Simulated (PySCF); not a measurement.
H2N, charge -1, singlet, geometry from GFN2-xTB (a state made from the parent by changing its charge); WB97X/aug-cc-pVDZ, TDA (PySCF).

PySCF was given this input:
```python
from pyscf import gto, scf, dft, tdscf

mol = gto.Mole()
mol.atom = '''
    N     0.006236    0.145076    0.032800
    H    -0.832283   -0.470860   -0.123957
    H     0.788633   -0.544671   -0.105644
'''
mol.basis = 'aug-cc-pvdz'
mol.charge = -1
mol.spin = 0
mol.verbose = 4
mol.build()

mf = dft.RKS(mol)
mf.xc = 'wb97x'
mf.kernel()
td = mf.TDA()
td.nstates = 5
td.kernel()
td.analyze()
```

Output, abridged:

```
PySCF version 2.14.0

[INPUT] verbose = 4
[INPUT] num. atoms = 3
[INPUT] num. electrons = 10
[INPUT] charge = -1
[INPUT] spin (= nelec alpha-beta = 2S) = 0
[INPUT] symmetry False subgroup None
[INPUT] Mole.unit = angstrom
[INPUT] Symbol           X                Y                Z      unit          X                Y                Z       unit  Magmom
[INPUT]  1 N      0.006236000000   0.145076000000   0.032800000000 AA    0.011784332113   0.274153907247   0.061983016886 Bohr   0.0
[INPUT]  2 H     -0.832283000000  -0.470860000000  -0.123957000000 AA   -1.572786928131  -0.889796443013  -0.234244781223 Bohr   0.0
[INPUT]  3 H      0.788633000000  -0.544671000000  -0.105644000000 AA    1.490300382794  -1.029279017993  -0.199638226704 Bohr   0.0

nuclear repulsion = 7.36724841835461
number of shells = 18
number of NR pGTOs = 57
number of NR cGTOs = 41
basis = aug-cc-pvdz
ecp = {}

******** <class 'pyscf.dft.rks.RKS'> ********
method = RKS
initial guess = minao
damping factor = 0
level_shift factor = 0
DIIS = <class 'pyscf.scf.diis.CDIIS'>
diis_start_cycle = 1
diis_space = 8
diis_damp = 0
SCF conv_tol = 1e-09
SCF conv_tol_grad = None
SCF max_cycles = 50
direct_scf = True
direct_scf_tol = 1e-13
XC library pyscf.dft.libxc version 7.1.2
    S. Lehtola, C. Steigemann, M. J. T. Oliveira, and M. A. L. Marques,  SoftwareX 7, 1–5 (2018)
XC functionals = wb97x
    J.-D. Chai and M. Head-Gordon,  J. Chem. Phys. 128, 084106 (2008)
radial grids:
    Treutler-Ahlrichs [JCP 102, 346 (1995); DOI:10.1063/1.469408] (M4) radial grids

becke partition: Becke, JCP 88, 2547 (1988); DOI:10.1063/1.454033
pruning grids: <function nwchem_prune>
grids dens level: 3
symmetrized grids: False
atomic radii adjust function: <function treutler_atomic_radii_adjust>
small_rho_cutoff = 0
Set gradient conv threshold to 3.16228e-05
Initial guess from minao.
tot grids = 33520
init E= -55.5968136248818
  HOMO = -0.257806924688933  LUMO = 0.0349018614186005  gap/eV = 7.96501
cycle= 1 E= -55.761984485496  delta_E= -0.165  |g|= 0.657  |ddm|= 1.51
  HOMO = 0.158740697215592  LUMO = 0.199574218392858  gap/eV = 1.11114
cycle= 2 E= -55.6924450980195  delta_E= 0.0695  |g|= 0.913  |ddm|=  1.3
  HOMO = -0.0116638479970153  LUMO = 0.191577220129284  gap/eV = 5.53047
cycle= 3 E= -55.8923299488018  delta_E= -0.2  |g|= 0.0365  |ddm|= 0.641
  HOMO = -0.0206866228132259  LUMO = 0.191925679580832  gap/eV = 5.78548
cycle= 4 E= -55.8930167227981  delta_E= -0.000687  |g|= 0.0253  |ddm|= 0.0755
  HOMO = -0.0308623884956267  LUMO = 0.190105162744046  gap/eV = 6.01283
cycle= 5 E= -55.8932472380209  delta_E= -0.000231  |g|= 0.00581  |ddm|= 0.0375
  HOMO = -0.0320591907555525  LUMO = 0.189638988214137  gap/eV = 6.03271
cycle= 6 E= -55.893268141784  delta_E= -2.09e-05  |g|= 0.00133  |ddm|= 0.0147
  HOMO = -0.0323303735216203  LUMO = 0.189464515662437  gap/eV = 6.03535
cycle= 7 E= -55.8932715924897  delta_E= -3.45e-06  |g|= 0.000244  |ddm|= 0.00783
  HOMO = -0.0322719089689953  LUMO = 0.189466349994803  gap/eV = 6.03381
cycle= 8 E= -55.8932717087408  delta_E= -1.16e-07  |g|= 5.87e-05  |ddm|= 0.00122
  HOMO = -0.0322604576017578  LUMO = 0.189473454974515  gap/eV = 6.03369
cycle= 9 E= -55.893271715606  delta_E= -6.87e-09  |g|= 1.17e-05  |ddm|= 0.000333
  HOMO = -0.032257095776969  LUMO = 0.189474095641203  gap/eV = 6.03361
cycle= 10 E= -55.8932717158445  delta_E= -2.39e-10  |g|= 2.36e-06  |ddm|= 5.1e-05
  HOMO = -0.0322569704241591  LUMO = 0.189474092725781  gap/eV = 6.03361
Extra cycle  E= -55.893271715852  delta_E= -7.49e-12  |g|= 1.19e-06  |ddm|= 9.96e-06
converged SCF energy = -55.893271715852

******** <class 'pyscf.tdscf.rks.TDA'> for <class 'pyscf.dft.rks.RKS'> ********
nstates = 5 singlet
deg_eia_thresh = 1.000e-03
wfnsym = None
conv_tol = 1e-05
eigh lindep = 1e-12
eigh level_shift = 0
eigh max_cycle = 100

Excitation energies (eV)
[1.86314835 2.66529563 4.01573794 4.82010231 4.87461713]

** Singlet excitation energies and oscillator strengths **
Excited State   1:      1.86315 eV    665.46 nm  f=0.0585
       5 -> 6         0.69115
       5 -> 11       -0.11916
Excited State   2:      2.66530 eV    465.18 nm  f=0.0000
       5 -> 7        -0.69498
       5 -> 10        0.10907
Excited State   3:      4.01574 eV    308.75 nm  f=0.0926
       4 -> 6        -0.68636
       4 -> 11        0.13981
Excited State   4:      4.82010 eV    257.22 nm  f=0.0018
       5 -> 8         0.69297
Excited State   5:      4.87462 eV    254.35 nm  f=0.0103
       4 -> 7        -0.69429
       4 -> 10        0.11508

** Transition electric dipole moments (AU) **
state          X           Y           Z        Dip. S.      Osc.
  1         0.0238      0.2486     -1.1040      1.2812      0.0585
  2         0.0000      0.0000      0.0000      0.0000      0.0000
  3         0.0407      0.9453      0.2137      0.9408      0.0926
  4        -0.0026     -0.0274      0.1219      0.0156      0.0018
  5        -0.2936      0.0134     -0.0033      0.0864      0.0103

** Transition velocity dipole moments (imaginary part, AU) **
state          X           Y           Z        Dip. S.      Osc.
  1         0.0019      0.0196     -0.0873      0.0080      0.0779
  2         0.0000      0.0000      0.0000      0.0000      0.0000
  3         0.0054      0.1257      0.0284      0.0166      0.0751
  4        -0.0005     -0.0056      0.0248      0.0006      0.0024
  5        -0.0407      0.0019     -0.0005      0.0017      0.0062

** Transition magnetic dipole moments (imaginary part, AU) **
state          X           Y           Z
  1        -0.0017      0.0001     -0.0000
  2        -0.0058     -0.1351     -0.0306
  3         0.0000     -0.0000      0.0000
  4        -0.1267      0.0058     -0.0014
  5        -0.0011     -0.0116      0.0513
```
